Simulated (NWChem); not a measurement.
```csv
,SMILES,formula,geometry optimised at
A,[O+]#[C-]->[CuH],CHCuO,PBE0/def2-SVP
B,[NH2][In]([NH2])[OH],InN2H5O,PBE0/def2-SVP
C,[SiH3][Bi]([Cl])[Cl],SiBiH3Cl2,PBE0/def2-SVP
D,[SeH][Zn][SiH3],ZnSiH4Se,B3LYP/6-31G* (spherical d)
```

Rank by dipole moment, lowest first, as NWChem gives it at N12/def2-SVP; def2 core potentials past Kr. Flexible species stand in one conformer each, which need not be the lowest.

D (0.94 D), B (2.66 D), A (3.08 D), C (3.63 D)
